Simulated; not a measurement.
Db+, configuration [Rn] 5f14 6d2 7s2.

Method: Dirac Kohn-Sham, BLYP, spin-unpolarised, spherical densities, point nucleus; open shells fill j = l - 1/2 first; computed with a radial shooting solver on a logarithmic mesh with Libxc functionals.

Energy parts (eV):
| part | energy |
|---|---|
| total | -1082862.16 |
| kinetic | 1467034.01 |
| electron-nucleus | -2926253.97 |
| Hartree | 393226.57 |
| exchange-correlation | -16868.78 |

Orbitals (lengths in bohr, moments of r in powers of bohr):
| orbital | occ. | eigenvalue (eV) | <r> |
|---|---|---|---|
| 1s1/2 | 2 | -161834.9 | 0.01100 |
| 2s1/2 | 2 | -31892.06 | 0.04529 |
| 2p1/2 | 2 | -30844.79 | 0.03589 |
| 2p3/2 | 4 | -23249.61 | 0.04810 |
| 3s1/2 | 2 | -8381.209 | 0.1191 |
| 3p1/2 | 2 | -7912.486 | 0.1110 |
| 3p3/2 | 4 | -6102.553 | 0.1328 |
| 3d3/2 | 4 | -5415.077 | 0.1136 |
| 3d5/2 | 6 | -5083.210 | 0.1197 |
| 4s1/2 | 2 | -2303.062 | 0.2564 |
| 4p1/2 | 2 | -2085.510 | 0.2530 |
| 4p3/2 | 4 | -1583.514 | 0.2937 |
| 4d3/2 | 4 | -1255.999 | 0.2862 |
| 4d5/2 | 6 | -1170.123 | 0.2975 |
| 4f5/2 | 6 | -738.7317 | 0.2782 |
| 4f7/2 | 8 | -714.2088 | 0.2835 |
| 5s1/2 | 2 | -557.9942 | 0.5149 |
| 5p1/2 | 2 | -466.0679 | 0.5281 |
| 5p3/2 | 4 | -330.2275 | 0.6119 |
| 5d3/2 | 4 | -199.7203 | 0.6599 |
| 5d5/2 | 6 | -180.0148 | 0.6873 |
| 6s1/2 | 2 | -91.7395 | 1.111 |
| 6p1/2 | 2 | -62.7894 | 1.220 |
| 6p3/2 | 4 | -40.0145 | 1.487 |
| 5f5/2 | 6 | -32.7942 | 0.8888 |
| 5f7/2 | 8 | -29.4636 | 0.9155 |
| 7s1/2 | 2 | -13.1563 | 2.920 |
| 6d3/2 | 2 | -11.0441 | 2.225 |
| 6d5/2 | 0 | -9.7346 | 2.394 |

The highest occupied level is 6d3/2 at -11.044 eV. Summed over all electrons, <r^2> = 71.89 bohr^2, which gives a Langevin (diamagnetic) susceptibility term of -56.9 x 10^-6 cm^3/mol. The density falls to 0.001 e/bohr^3 at r = 4.51 bohr.

Cost: the run behind this needed 0.26 s (wall time) on one thread (processor not recorded).
